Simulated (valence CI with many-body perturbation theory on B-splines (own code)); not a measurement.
**Fm27+: magnetic and hyperfine properties of the levels**

Method: configuration interaction combined with many-body perturbation theory (CI+MBPT): five valence electrons over a frozen Dirac-Fock core [Xe] 4f14, a basis of 7 s, 7 p, 8 d, 6 f, 4 g, 1 h functions for each j, with the one-electron correlation potential Σ1 (screened to all orders), the two-electron term Σ2, the three-electron term Σ3, Breit, model QED; selected single and double excitations, second order for the rest, scaled by the run's own slope (own B-spline code, finite nucleus).

The last digits are not significant, and no measured levels were compared; by estimate large intervals hold to a few tenths of a per cent, small ones and those within an open d or f shell to about a per cent. Among the levels kept, up to 440 cm⁻¹ of a level comes from second order outside the variational space, and about a tenth of that is noise between levels of different J, which matters for small intervals. Excitations out of the core, of the other parity, are not computed and may begin above about 97.5 eV (a cautious bound); beyond it only levels of the ground parity were kept, without lifetimes.

A/g_I is the dipole constant over the nuclear g factor μ/I (μ in nuclear magnetons, uniformly magnetised nucleus), B/Q the quadrupole constant per barn. Both hold the static response of the core; the bare values leave it out. Large factors of s and p1/2 electrons are usually good to 5 to 10 %; those of open d and f shells near neutrality can be off by tens of per cent, and small factors of p3/2, d and f electrons come from cancelling terms and can be off by a factor of two or in sign, in half-filled shells by more. B is blank for J = 1/2, where it vanishes, and for nearly pure S terms. Energies count from the lowest level.

Levels are named by their leading jj configuration (3d3/2^4 stands for four electrons in 3d with j = 3/2), which in mixed levels can hold well under half, so a name can repeat and another be missing. Letters in brackets count levels of one name in rising energy.

```csv
Level,E (cm⁻¹),g,A/g_I (MHz),A/g_I bare,B/Q (MHz/b),B/Q bare
(5d3/2^4 5d5/2) J=5/2,0,1.286,4190,6560,14400,12700
(5d3/2^3 5d5/2^2) J=5/2 [a],120530,1.344,1140,3580,4890,4210
(5d3/2^3 5d5/2^2) J=7/2 [a],145160,1.173,6300,7670,18300,16700
(5d3/2^3 5d5/2^2) J=3/2 [a],148160,1.157,8560,10200,13700,12500
(5d3/2^3 5d5/2^2) J=11/2,151300,1.107,9200,10300,-2610,-2860
(5d3/2^3 5d5/2^2) J=9/2,159800,1.140,7850,9140,16900,15300
(5d3/2^3 5d5/2^2) J=5/2 [b],166220,1.131,8330,9600,-953,-757
(5d3/2^3 5d5/2^2) J=1/2,172750,1.767,-10900,-5680,,
(5d3/2^3 5d5/2^2) J=7/2 [b],175380,1.071,10500,11500,-20000,-18200
(5d3/2^3 5d5/2^2) J=3/2 [b],209480,0.798,19000,18300,-18300,-16700
(5d3/2^2 5d5/2^3) J=5/2 [a],264190,1.322,470,2490,858,781
(5d3/2^2 5d5/2^3) J=7/2 [a],282100,1.217,4970,6620,-592,-543
(5d3/2^2 5d5/2^3) J=11/2,286250,1.096,9080,10100,221,216
(5d3/2^2 5d5/2^3) J=9/2 [a],288860,1.149,7340,8620,-1680,-1540
(5d3/2^2 5d5/2^3) J=1/2 [a],294950,0.464,32000,29900,,
(5d3/2^2 5d5/2^3) J=13/2,299340,1.074,9980,10900,-25.2,-4.46
(5d3/2^2 5d5/2^3) J=3/2 [a],300400,1.173,6920,8410,86.5,19.7
(5d3/2^2 5d5/2^3) J=5/2 [b],301940,1.020,11700,12300,-1840,-1600
(5d3/2^2 5d5/2^3) J=9/2 [b],315640,1.111,8700,9780,533,498
(5d3/2^2 5d5/2^3) J=7/2 [b],318950,0.990,13000,13400,-581,-491
(5d3/2^2 5d5/2^3) J=5/2 [c],321260,1.055,10500,11300,1480,1280
(5d3/2^2 5d5/2^3) J=3/2 [b],322580,0.865,17000,16800,1390,1320
(5d3/2^2 5d5/2^3) J=1/2 [b],334170,1.763,-12800,-8010,,
(5d3/2^2 5d5/2^3) J=7/2 [c],336640,1.038,11400,12100,408,346
(5d3/2^2 5d5/2^3) J=9/2 [c],353460,1.107,8840,9890,4660,4360
(5d3/2^2 5d5/2^3) J=3/2 [c],380250,1.188,6160,7700,-3780,-3480
(5d3/2^2 5d5/2^3) J=5/2 [d],389200,1.191,6110,7670,3400,3190
(5d3/2 5d5/2^4) J=5/2 [a],430080,1.242,2830,4330,-5870,-5150
(5d3/2 5d5/2^4) J=7/2 [a],448820,1.190,5960,7460,-20100,-18300
(5d3/2 5d5/2^4) J=3/2 [a],453700,1.005,10900,11100,-14300,-13000
(5d3/2 5d5/2^4) J=11/2,455320,1.077,9670,10500,2380,2670
(5d3/2 5d5/2^4) J=9/2,466790,1.120,8190,9270,-20300,-18400
(5d3/2 5d5/2^4) J=5/2 [b],475470,1.114,8420,9480,2970,2670
(5d3/2 5d5/2^4) J=7/2 [b],481460,1.019,11500,12000,22600,20600
(5d3/2 5d5/2^4) J=1/2,493860,1.332,-4650,-3640,,
(5d3/2 5d5/2^4) J=3/2 [b],527750,0.862,18100,18100,21300,19500
(5d5/2^5) J=5/2,612890,1.160,6140,7300,-19400,-17400
(5d3/2^4 6s) J=1/2,1349800,2.178,800000,758000,,
(5d3/2^3 5d5/2 6s) J=3/2 [a],1476000,1.726,250000,239000,4540,3990
(5d3/2^3 5d5/2 6s) J=1/2,1489100,1.254,-262000,-246000,,
```

Time and hardware: the calculation behind this needed 17 min of wall time on one thread of Intel Xeon at 2.3 GHz. The host was shared with other jobs, which can slow a run.
